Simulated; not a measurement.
Ideal-gas functions of CH4BrFSi, SMILES `FC[SiH2]Br` at 800 K and 1 bar, from a frequency run at PBE0-D4/def2-TZVP.

Molar mass 143.03 g/mol, point group Cs (symmetry number 1), electronic degeneracy 1, moments of inertia 36.925, 409.633, 437.409 u Å². Harmonic wavenumbers (cm⁻¹, unscaled): 79, 112, 252, 448, 479, 631, 718, 822, 861, 947, 1064, 1239, 1314, 1460, 2250, 2263, 3051, 3107.

Use S(trans) = R[1.5 ln M + 2.5 ln T − 1.1517]; rotational temperatures θ = 24.2544 K / I; S(rot) = R[ln(√π/σ · √(T³/θAθBθC)) + 1.5]; for each mode x = 1.438777 ν̃/T, S = R[x/(eˣ − 1) − ln(1 − e⁻ˣ)] and H = RT x/(eˣ − 1); 1 cm⁻¹ = 0.0119627 kJ/mol; R = 8.31446 J/(mol·K).

**Question.** By hand: the entropy, in J/(mol·K).

**Answer.** Translation 191.3. Rotation: θ = 0.6569, 0.0592, 0.0555 K, giving 126.1. Vibration, mode by mode: 24.55, 21.65, 14.97, 10.33, 9.81, 7.70, 6.74, 5.78, 5.46, 4.82, 4.08, 3.18, 2.86, 2.33, 0.75, 0.73, 0.22, 0.21, in all 126.2. Electronic 0.0. Sum 443.6 J/(mol·K).

**Question.** By hand: H − E and G − E in kJ/mol, counted from the electronic energy.

**Answer.** Zero-point energy ½ × 21097 × 0.0119627 = 126.2; thermal vibration 49.2; translation, rotation and pV give 4 RT = 26.6. H − E = 202.0 kJ/mol, and G − E = 202.0 − 800 × 443.6/1000 = -152.9 kJ/mol.

Vibration gives 28 % of the entropy, 46.2 J/(mol·K) of it from the modes under 150 cm⁻¹: soft modes count most, and the harmonic formula is weakest for them. The sum counts one conformer and one mirror image; others add a mixing term.

Wall-clock times of runs on this molecule (8 atoms): PBE0-D4/def2-TZVP relaxation, 19 s; PBE0-D4/def2-TZVP vibrational analysis, 93 s. They ran on 4 threads of Arm Neoverse V1. The hosts were shared, so the times are rough. The program was a development build.
